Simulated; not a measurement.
`OC(F)B([SiH3])Cl` → `OCB(F)[SiH2]Cl`  (isomerisation)

Gas-phase electronic energies from the program, PBE0-D4/def2-TZVP geometries. CCSD(T)/CBS adds triple-zeta CCSD(T) − MP2 to the extrapolated MP2 energy (def2 sets, frozen cores). Functionals use def2-TZVPP. Each species was taken in one conformer, which may not be the lowest.

CCSD(T)/CBS gives -45.7 kcal/mol.

**Question.** Another level gave -46.3 kcal/mol. Which?
A. MP2/def2-TZVPP
B. PBE/def2-TZVPP
C. ωB97X-V/def2-TZVPP
D. B2PLYP/def2-TZVPP

**Answer.** A. MP2/def2-TZVPP -46.3, ωB97X-V -44.3, PBE -42.6, B2PLYP -45.3 kcal/mol.

Largest T1 diagnostic among the species: 0.014.

From PBE to PBE0 (25 % exact exchange), in def2-TZVPP and without D4, ΔE moves by −1.9 kcal/mol.

CCSD(T)/CBS has its own doubt, a few kJ/mol and more with outer-core shells, so smaller differences from it don't rank the levels.

Wall times of runs on species here (11 atoms): PBE0-D4/def2-TZVPP single point (2 runs), 4.4 to 4.9 s each; CCSD(T)/def2-TZVPP single point (2 runs), 5.4 to 6.3 min each. They ran on 4 threads of Arm Neoverse V1. The hosts were shared with other jobs. The program was a development build.
